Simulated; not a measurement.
Reactions of CH8B2OSi, SMILES `BC(B)O[SiH3]`.

Gas-phase electronic energies from the program, PBE0-D4/def2-TZVP geometries. CCSD(T)/CBS is the MP2 limit (def2-TZVPP, def2-QZVPP) plus CCSD(T) − MP2 in def2-TZVPP, frozen cores. This one scheme is used for every species. Functionals use def2-TZVPP. For Ge outer-core shells are correlated without core-valence functions, which leaves a few kJ/mol of doubt a bond. Scalar relativity is left out up to krypton. One conformer a species, not always the lowest.

| reaction | HF/CBS(def2) (kJ/mol) | CCSD/CBS(def2) (kJ/mol) | ωB97M-V (kJ/mol) |
| --- | --- | --- | --- |
| `BC(B)O[SiH3]` + `C=N` → `BN=C` + `BCO[SiH3]` | -103 | -100 | -104 |
| `BC(B)O[SiH3]` + CH₄ → `BC(B)C` + silanol | -42 | -48 | -41 |
| `BC(B)O[SiH3]` + `N#C[SiH3]` → `B[SiH2]C#N` + `BCO[SiH3]` | 24 | 33 | 41 |
| `BC(B)O[SiH3]` + `BNCC=C` → `BN(B)CC=C` + `BCO[SiH3]` | -93 | -84 | -81 |
| `BC(B)O[SiH3]` + `[OH][GeH2][F]` → `B[O][GeH2][F]` + `BCO[SiH3]` | -143 | -124 | -121 |
| `BC(B)O[SiH3]` + `[CH3][GeH3]` → `B[CH2][GeH3]` + `BCO[SiH3]` | -12 | -7 | -3 |
| `BC(B)O[SiH3]` + CH₃NH₂ → `BNC` + `BCO[SiH3]` | -148 | -141 | -141 |
| `BC(B)O[SiH3]` + H₂O → `BO` + `BCO[SiH3]` | -148 | -126 | -128 |
| `BC(B)O[SiH3]` + `CC[SiH2]F` → `B[SiH](F)CC` + `BCO[SiH3]` | 35 | 42 | 49 |
| `BC(B)O[SiH3]` + `CC=N` → `BCC=N` + `BCO[SiH3]` | 1 | 11 | 14 |

(1) Give the CCSD(T)/CBS values in the same order. (An estimate is asked.)

Largest T1 diagnostic: 0.016, for `BN=C`.

Answers

(1) The calculation gave: -101, -47, 36, -83, -122, -6, -141, -123, 44, 13 kJ/mol.

Wall times of runs on species here (3 to 15 atoms): PBE0-D4/def2-TZVPP single point (23 runs), 0.2 to 4.3 s each on 2 to 4 threads; PBE0-D4/def2-TZVP vibrational analysis (21 runs), 0.8 s to 3.9 min each on 2 to 4 threads, plus one NVIDIA H100 GPU for one of the runs. They ran on various AMD EPYC, Arm Neoverse and Intel Xeon processors (where recorded). Some hosts and some GPUs were shared, and the program was a development build.
